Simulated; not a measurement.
Reactions of C3H6BN (`BCN=C=C`).

Computed with an electronic-structure code on PBE0-D4/def2-TZVP structures; ΔE is electronic, products minus reactants. CCSD(T)/CBS is the MP2 limit (def2-TZVPP, def2-QZVPP) plus CCSD(T) − MP2 in def2-TZVPP, frozen cores. This one scheme is used for every species. Functionals use def2-TZVPP. def2 core potentials past Kr. For Sn outer-core shells are correlated without core-valence functions, which leaves a few kJ/mol of doubt a bond. One conformer a species, not always the lowest. Close contacts that the SMILES don't draw, and that count in the energies: H···Al 1.92 Å in `B[S][Al]([F])[F]`.

```csv
reaction,CCSD(T)/CBS(def2) (kcal/mol)
`BCN=C=C` + `OCO` → `BCOCO` + `C=C=N`,5.1
`BCN=C=C` + `[OH][SnH3]` → `[BH2][SnH2][OH]` + `C=C=NC`,2.4
`BCN=C=C` + `CNCN` → `BN(C)CN` + `C=C=NC`,-37.4
`BCN=C=C` + `[SiH3]S` → `BS[SiH3]` + `C=C=NC`,-22.2
`BCN=C=C` + `[F][Al]([F])[SH]` → `B[S][Al]([F])[F]` + `C=C=NC`,?
`BCN=C=C` + `[SiH3]N[SiH2]Cl` → `BN([SiH3])[SiH2]Cl` + `C=C=NC`,-28.8
`BCN=C=C` + `C=[CH][AlH2]` → `B[C](=C)[AlH2]` + `C=C=NC`,?
```

Problem. Fill in the missing values. (Best estimate.)

Solution. The calculation gave: `BCN=C=C` + `[F][Al]([F])[SH]` → `B[S][Al]([F])[F]` + `C=C=NC`: -23.0 kcal/mol; `BCN=C=C` + `C=[CH][AlH2]` → `B[C](=C)[AlH2]` + `C=C=NC`: -4.3 kcal/mol.

Largest T1 diagnostic: 0.015, for `B[S][Al]([F])[F]`.

Wall times of runs on species here (5 to 14 atoms): PBE0-D4/def2-TZVPP single point (17 runs), 0.6 to 3.7 s each; PBE0-D4/def2-TZVP vibrational analysis (14 runs), 15 s to 3 min each. They ran on 2 to 4 threads of various AMD EPYC, Arm Neoverse and Intel Xeon processors (where recorded). Some hosts were shared with other jobs. The program was a development build.
